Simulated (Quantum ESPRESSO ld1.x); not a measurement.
ld1.x (Quantum ESPRESSO 7.5) input

```
 &input
    zed=84.0,
    iswitch=1,
    rel=2,
    dft='BLYP',
    config='[Ar] 3d10 4s2 4p2',
    rel_dist='average',
    verbosity='high',
    lsmall=.true.,
    prefix='ld1',
    max_out_wfc=37,
    file_charge='ld1.rho',
 /
```

It prints, in part:

```
     Program LD1 v.7.5 starts

     --------------------------- All-electron run ----------------------------

     dirac relativistic calculation

     atomic number is 84.00
     dft =BLYP   lsd =0 sic =0 latt =0  beta=0.20 tr2=1.0E-14
     Exchange-correlation= BLYP
                           (   1   3   1   3   0   0   0)
     mesh =2131 r(mesh) = 100.40211 a.u. xmin = -8.00 dx = 0.00800
     1 Ry =  13.60569312 eV, c = 137.03599908

     n l j   nl                  e(Ry)          e(Ha)          e(eV)
     Spin orbit split results
     1 0 0.5 1S 1( 2.00)   -7056.421708230   -3528.210854115 -96007.5083086
     2 0 0.5 2S 1( 2.00)   -1443.203693638    -721.601846819 -19635.7865696
     2 1 0.5 2P 1( 2.00)   -1396.056486261    -698.028243130 -18994.3161344
     2 1 1.5 2P 1( 4.00)   -1214.758384841    -607.379192420 -16527.6298027
     3 0 0.5 3S 1( 2.00)    -498.507143113    -249.253571557  -6782.5352088
     3 1 0.5 3P 1( 2.00)    -477.816757685    -238.908378843  -6501.0281741
     3 1 1.5 3P 1( 4.00)    -435.404893087    -217.702446544  -5923.9853596
     3 2 1.5 3D 1( 4.00)    -402.724532974    -201.362266487  -5479.3464087
     3 2 2.5 3D 1( 6.00)    -393.630790054    -196.815395027  -5355.6197332
     4 0 0.5 4S 1( 2.00)    -242.355914969    -121.177957484  -3297.4202056
     4 1 0.5 4P 1( 0.67)    -233.333278406    -116.666639203  -3174.6609814
     4 1 1.5 4P 1( 1.33)    -218.886228475    -109.443114237  -2978.0988535
     Averaged results
     1 0     1S 1( 2.00)   -7056.421708230   -3528.210854115 -96007.5083086
     2 0     2S 1( 2.00)   -1443.203693638    -721.601846819 -19635.7865696
     2 1     2P 1( 6.00)   -1275.191085314    -637.595542657 -17349.8585800
     3 0     3S 1( 2.00)    -498.507143113    -249.253571557  -6782.5352088
     3 1     3P 1( 6.00)    -449.542181287    -224.771090643  -6116.3329644
     3 2     3D 1(10.00)    -397.268287222    -198.634143611  -5405.1104034
     4 0     4S 1( 2.00)    -242.355914969    -121.177957484  -3297.4202056
     4 1     4P 1( 2.00)    -223.701911785    -111.850955892  -3043.6195628

     final scf error:  3.9E-16 reached in  19 iterations

     Etot =  -40386.363143 Ry,  -20193.181572 Ha, -549484.463284 eV

     Ekin =   48116.261191 Ry,   24058.130595 Ha,  654655.083990 eV
     Encl =  -95225.308116 Ry,  -47612.654058 Ha,-1295606.319762 eV
     Eh   =    7315.125199 Ry,    3657.562600 Ha,   99527.348617 eV
     Exc  =    -592.441418 Ry,    -296.220709 Ha,   -8060.576128 eV
```

Run on one thread of a shared host, so times are rough (Intel(R) Xeon(R) Processor @ 2.60GHz): 0.46 s of CPU time, 1.4 s wall, 19 iterations on 2131 mesh points.
